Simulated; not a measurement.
Results of a calculation; reference values are marked as such.
Mean orbital radii <r> (bohr) of the francium ion Fr28+, [Kr] 4d10 4f13, of relativity; Dirac values are averaged over j with weights 2j + 1. Spin-unpolarised spherical Kohn-Sham, LDA (Slater exchange, Perdew-Wang correlation), point nucleus unless stated (finite: rms radius 5.6951 fm), a radial shooting solver on a logarithmic mesh with Libxc functionals. A level marked "c x" has the speed of light scaled by that factor and shares open shells by 2j + 1; other Dirac levels either fill j = l - 1/2 first or share by 2j + 1.

| shell | non-rel. |
|---|---|
| 1s | 0.01740 |
| 2s | 0.07295 |
| 2p | 0.06154 |
| 3s | 0.1823 |
| 3p | 0.1731 |
| 3d | 0.1503 |
| 4s | 0.3881 |
| 4p | 0.3877 |
| 4d | 0.3837 |
| 4f | 0.3687 |

Give the values at the level "Dirac, c x 1.25".

Answer. 
shell  Dirac, c x 1.25  change of magnitude (%)
1s             0.01581                    -9.11
2s             0.06586                    -9.72
2p             0.05837                    -5.14
3s              0.1684                    -7.63
3p              0.1661                    -4.04
3d              0.1488                    -0.99
4s              0.3624                    -6.64
4p              0.3747                    -3.33
4d              0.3815                    -0.59
4f              0.3714                    +0.73

Of two timed runs behind this, the shorter needed 0.12 s of wall time and the longer 0.18 s, on one thread of Arm Neoverse N1. The hosts were shared with other jobs.
